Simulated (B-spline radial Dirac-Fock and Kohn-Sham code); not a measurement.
Calculated with an atomic code on a B-spline grid, using Dirac-Fock orbitals of the configuration average with a finite nucleus.

**Question.** This computed X-ray form factor belongs to an atom or ion in its tabulated ground configuration. Which?

```tsv
sin θ/λ (Å⁻¹)	f₀
0.05	2.999
0.2	2.986
0.25	2.978
0.35	2.957
0.45	2.929
0.9	2.740
1.6	2.335
2	2.111
6	1.073
```

**Answer.** Ge²⁹⁺, with 3 electrons in [He] 2s1. f₀ tends to the number of electrons as s goes to zero, which the first rows give only roughly, and the rate of fall reflects the nuclear charge, 32.

**Question.** This computed X-ray form factor belongs to an atom or ion in its tabulated ground configuration. Which?

```tsv
sin θ/λ (Å⁻¹)	f₀
0.05	79.676
0.25	72.738
0.3	70.027
0.6	52.880
0.8	43.983
1	37.368
1.1	34.659
1.8	21.380
3	12.897
```

**Answer.** Cm¹⁶⁺, with 80 electrons in [Xe] 4f14 5d10 6s2. f₀ tends to the number of electrons as s goes to zero, which the first rows give only roughly, and the rate of fall reflects the nuclear charge, 96.

**Question.** This computed X-ray form factor belongs to an atom or ion in its tabulated ground configuration. Which?

| sin θ/λ (Å⁻¹) | f₀ |
| --- | --- |
| 0.04 | 55.779 |
| 0.06 | 55.507 |
| 0.08 | 55.130 |
| 0.13 | 53.773 |
| 0.21 | 50.615 |
| 0.42 | 40.172 |
| 0.67 | 29.806 |
| 1.08 | 20.014 |
| 2.76 | 7.666 |

**Answer.** Tb⁹⁺, with 56 electrons in [Kr] 4d10 4f6 5s2 5p2. f₀ tends to the number of electrons as s goes to zero, which the first rows give only roughly, and the rate of fall reflects the nuclear charge, 65.

**Question.** This computed X-ray form factor belongs to an atom or ion in its tabulated ground configuration. Which?

| sin θ/λ (Å⁻¹) | f₀ |
| --- | --- |
| 0.15 | 26.480 |
| 0.5 | 15.424 |
| 1.1 | 7.099 |
| 1.2 | 6.634 |
| 1.6 | 5.341 |
| 2 | 4.258 |
| 2.5 | 3.095 |
| 4 | 1.476 |
| 6 | 0.998 |

**Answer.** Ga²⁺, with 29 electrons in [Ar] 3d10 4s1. f₀ tends to the number of electrons as s goes to zero, which the first rows give only roughly, and the rate of fall reflects the nuclear charge, 31.
